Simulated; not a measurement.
Reactions of `O=CB(F)[SiH3]`.

Computed with an electronic-structure code on PBE0-D4/def2-TZVP structures; ΔE is electronic, products minus reactants. CCSD(T)/CBS is the MP2 limit (def2-TZVPP, def2-QZVPP) plus CCSD(T) − MP2 in def2-TZVPP, frozen cores. This one scheme is used for every species. Functionals use def2-TZVPP. def2 core potentials past Kr. For Br, Ge, Sc, Se, Sn outer-core shells are correlated without core-valence functions, which leaves a few kJ/mol of doubt a bond. Scalar relativity is left out up to krypton. Each species was taken in one conformer, which may not be the lowest.

```tsv
reaction	r2SCAN-D4 (kcal/mol)	HF/CBS(def2) (kcal/mol)
`O=CB(F)[SiH3]` + `CSc1ccccc1` → `CSB(F)[SiH3]` + `O=Cc1ccccc1`	-36.7	-33.9
`O=CB(F)[SiH3]` + `[OH][Sn]([OH])([OH])[F]` → `O=CB(O)[SiH3]` + `[OH][Sn]([OH])([F])[F]`	-10.9	-7.7
`O=CB(F)[SiH3]` + `COCO` → `COCOC=O` + `FB[SiH3]`	-12.3	-11.4
`O=CB(F)[SiH3]` + H₂O → `OB(F)[SiH3]` + `C=O`	-39.3	-40.4
`O=CB(F)[SiH3]` + `[OH][Sc]([Cl])[Cl]` → `[SiH3][O][Sc]([Cl])[Cl]` + `O=CBF`	-29.3	-37.8
`O=CB(F)[SiH3]` + HBr → `FB([SiH3])Br` + `C=O`	-24.6	-23.2
`O=CB(F)[SiH3]` + `FC1=C[CH]1[GeH3]` → `O=CB[SiH3]` + `FC1=C[C]1(F)[GeH3]`	38.0	47.5
`O=CB(F)[SiH3]` + `CO[CH2][AlH2]` → `F[B]([AlH2])[SiH3]` + `COCC=O`	4.3	5.0
`O=CB(F)[SiH3]` + `[SiH3]C[SeH]` → `[SiH3]C[Se][SiH3]` + `O=CBF`	-18.0	-19.8
`O=CB(F)[SiH3]` + `[AlH2][S][SiH3]` → `[SiH3][AlH][S][SiH3]` + `O=CBF`	-7.4	-6.2
```

Problem. Give the CCSD(T)/CBS values in the same order. (An estimate is asked.)

Solution. Computed: -33.4, -9.5, -8.3, -36.8, -31.5, -23.8, 43.6, 5.9, -19.4, -7.6 kcal/mol.

Largest T1 diagnostic: 0.021, for `O=CB[SiH3]`.

Wall-clock times of runs on species here (2 to 16 atoms): PBE0-D4/def2-TZVPP single point (28 runs), 0.2 to 17 s each on 2 to 4 threads, plus one NVIDIA H100 GPU for 2 of the runs; PBE0-D4/def2-TZVP vibrational analysis (23 runs), 0.8 s to 3.7 min each on 2 to 4 threads. They ran on various AMD EPYC, Arm Neoverse and Intel Xeon processors (where recorded). Some hosts and some GPUs were shared with other jobs. The program was a development build.
